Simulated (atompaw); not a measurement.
# Logarithmic derivatives: germanium (Ge), PAW (atompaw)

germanium (Ge), PAW, made with atompaw 4.2.0.5 (PBE, scalar-relativistic). Core [Ar] 3d10, reference 4s2 4p2. Waves: 4s (bound): rc 2.50 bohr; 4s channel at -0.55 Ry: rc 2.50 bohr; 4p (bound): rc 2.50 bohr; 4p channel at 0.15 Ry: rc 2.50 bohr. Local part: bessel scheme, radius 2.00 bohr. Core correction: smooth core density matched at 2.35 bohr. Augmentation charge: sinc compensation charge, radius 2.35 bohr; PAW radius 2.50 bohr; waves and projectors: custom polynom2 7 10 vanderbiltortho.

The phase is arctan(r·u′/u) with u = r·R(r), unwrapped; energies in Ry, scanned from -3 to 5 Ry. A pole is an energy at which the radial function vanishes at the test radius. The pseudo phase is shifted by a multiple of π to meet the all-electron one at the reference energy, and phase errors are pseudo minus all-electron; the curves can meet again beyond the range given. Levels narrower than the energy grid can be missing from the lists of poles.

```
channel  radius (bohr)  reference energy (Ry)  poles, all-electron  poles, pseudo  unbroken range about the reference energy with phases within 0.05 rad  phase error 1 Ry above the reference energy (rad)
      s           2.51                  -0.86                 0.19           0.19                                                              below 2.6                                             -0.000
      p           2.51                  -0.29                 1.36           1.36                                                        the whole range                                             +0.000
```

Phases in the s channel:

| E (Ry) | all-electron | pseudo |
| --- | --- | --- |
| -3.00 | 1.268 | 1.267 |
| -2.52 | 1.209 | 1.208 |
| -2.04 | 1.098 | 1.097 |
| -1.56 | 0.804 | 0.804 |
| -1.08 | -0.337 | -0.337 |
| -0.60 | -1.253 | -1.253 |
| -0.12 | -1.494 | -1.494 |
| 0.36 | -1.602 | -1.602 |
| 0.84 | -1.674 | -1.675 |
| 1.32 | -1.738 | -1.740 |
| 1.80 | -1.808 | -1.815 |
| 2.28 | -1.905 | -1.925 |
| 2.76 | -2.071 | -2.150 |
| 3.24 | -2.444 | -2.836 |
| 3.72 | -3.315 | -3.991 |
| 4.20 | -4.048 | -4.411 |
| 4.68 | -4.338 | -4.576 |

Run time: the atompaw run behind this needed 7.2 s (wall time) on one thread (processor not recorded).
